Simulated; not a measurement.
Problem. These are the eigenvalues of the occupied orbitals of an atom or ion with whole-number occupations (hartree). Calculated with a radial shooting solver on a logarithmic mesh with Libxc functionals: Dirac Kohn-Sham, PBE, spin-unpolarised, spherical densities, finite nucleus; Fermi nuclear charge, rms radius of each element as measured or else 0.836 A^(1/3) + 0.57 fm.

orbital  eigenvalue
1s1/2     -3924.054
2s1/2     -724.3656
2p1/2     -698.3163
2p3/2     -578.9007
3s1/2     -181.2051
3p1/2     -169.2475
3p3/2     -141.9814
3d3/2     -122.6020
3d5/2     -116.9757
4s1/2     -45.61692
4p1/2     -40.26174
4p3/2     -33.27754
4d3/2     -24.62437
4d5/2     -23.32926
4f5/2     -11.99126
4f7/2     -11.66507
5s1/2     -10.40515
5p1/2      -8.38631
5p3/2      -6.81960
5d3/2      -3.86651
5d5/2      -3.63938
6s1/2      -2.27167
6p1/2      -1.70402
6p3/2      -1.44546

Which element is it, and in what charge state? The configuration may be excited. Open shells, if any, fill j = l - 1/2 first.

Solution. Z = 89, actinium, charge +3: Ac3+ in [Rn]. The list shows which subshells hold electrons but not how many an open one holds; the 1s level, -3924.1 hartree, gives Z - s = 88.6 by -(Z - s)^2/2, which with screening and relativity narrows Z to a few neighbours, and the depths of the outer levels then fix element, charge and occupations together.

The run behind this needed 0.17 s of wall time on one thread (processor not recorded).
